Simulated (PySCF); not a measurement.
A PySCF script (with the pyscf-properties extension) for the NMR shieldings of `BPBPB(C)C`, C₂H₁₁B₃P₂, on a GFN2-xTB geometry:

```python
import basis_set_exchange as bse
import numpy as np
from pyscf import gto, dft
from pyscf.prop import nmr

atoms = """
B     4.136203    1.018538   -1.216210
P     2.734998   -0.077074   -0.932798
B     1.192123    0.596706   -0.213472
P     0.172408   -0.343601    0.991752
B    -1.619047   -0.311581    0.524513
C    -2.329351    1.067602    0.233378
C    -2.448507   -1.657535    0.530577
H     5.230224    0.612785   -1.148450
H     3.917132    2.117061   -1.554447
H     3.094693   -1.242623   -0.288778
H     0.870163    1.682275   -0.518821
H     0.576520   -1.662489    0.881620
H    -3.242386    1.176361    0.817999
H    -1.702544    1.935465    0.430012
H    -2.636255    1.121191   -0.811574
H    -2.546737   -2.026632    1.552104
H    -3.454346   -1.548055    0.131566
H    -1.954052   -2.452076   -0.027292
"""
names = dict.fromkeys(["B", "P", "C", "H"], "pcSseg-1")
basis = {el: gto.basis.parse(bse.get_basis(n, elements=[el], fmt="nwchem")) for el, n in names.items()}
mol = gto.M(atom=atoms, basis=basis, charge=0, verbose=0)
mf = dft.RKS(mol, xc="PBE0")
mf.grids.level = 2
mf.grids.alignment = dft.numint.BLKSIZE   # the property module wants whole blocks of grid points
mf.conv_tol = 1e-9
mf.kernel()

calc = nmr.RKS(mf)   # GIAO
C = mf.mo_coeff
Co = C[:, mf.mo_occ > 0]
resp = mf.gen_response(singlet=True, hermi=2)
def vind(x):   # induced exchange potential for any number of trial vectors
    d = np.einsum("pi,xij,qj->xpq", C, 2 * x.reshape(-1, C.shape[1], Co.shape[1]), Co, optimize=True)
    return np.einsum("xpq,pi,qj->xij", resp(d - d.transpose(0, 2, 1)), C, Co, optimize=True).ravel()
mo1, _ = nmr.rhf.solve_mo1(calc, with_cphf=vind)
sigma = calc.kernel(mo1)
for i, s in enumerate(sigma):   # ppm
    print("%2d %-2s %9.2f" % (i, mol.atom_pure_symbol(i), np.trace(s) / 3))
```

Q: Give the expected output.

A: 
```
 0 B      32.51
 1 P     337.46
 2 B      35.50
 3 P     372.90
 4 B      15.18
 5 C     171.71
 6 C     171.34
 7 H      24.10
 8 H      24.14
 9 H      26.62
10 H      23.65
11 H      27.50
12 H      30.59
13 H      29.93
14 H      30.80
15 H      30.63
16 H      30.51
17 H      30.56
```

These numbers come from an equivalent density-fitted implementation of the same equations, which agrees with the script to about 0.01 ppm for H and up to a few tenths of a ppm for heavy atoms, so last digits may differ.

Size and cost of the density-fitted run: 188 basis functions, 69 s wall time on 1 thread of an Arm Neoverse N1, shared host; peak memory 0.83 GiB.
